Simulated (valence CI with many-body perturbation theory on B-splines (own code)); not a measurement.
Which ion has this spectrum?

A relativistic CI+MBPT calculation for an atom or ion with 66 electrons gives these levels (eV):

| J | Parity | E | g |
| --- | --- | --- | --- |
| 2 | even | 0.00 | 1.34 |
| 0 | even | 6.00 |  |
| 1 | even | 96.23 | 1.50 |
| 2 | even | 99.16 | 1.15 |
| 2 | odd | 118.31 | 1.05 |
| 0 | odd | 120.11 |  |
| 1 | odd | 120.51 | 1.13 |
| 3 | odd | 120.89 | 1.11 |
| 4 | odd | 136.65 | 1.26 |
| 2 | odd | 138.71 | 1.26 |
| 3 | odd | 145.96 | 1.20 |
| 1 | odd | 148.28 | 1.05 |
| 2 | odd | 176.26 | 1.48 |
| 1 | odd | 184.29 | 1.18 |

The energies are calculated, and their last digits are not significant.

Task: Which is it?
A. Bk31+
B. Es33+
C. Fm34+
D. Cf32+

Result: A. Bk31+, ground level (5s^2 5p1/2^2 5p3/2^2) J=2.

Run time: the calculation behind this took 8.7 min of wall time on one thread of Intel Xeon at 2.3 GHz. The host was shared with other jobs, which can slow a run.
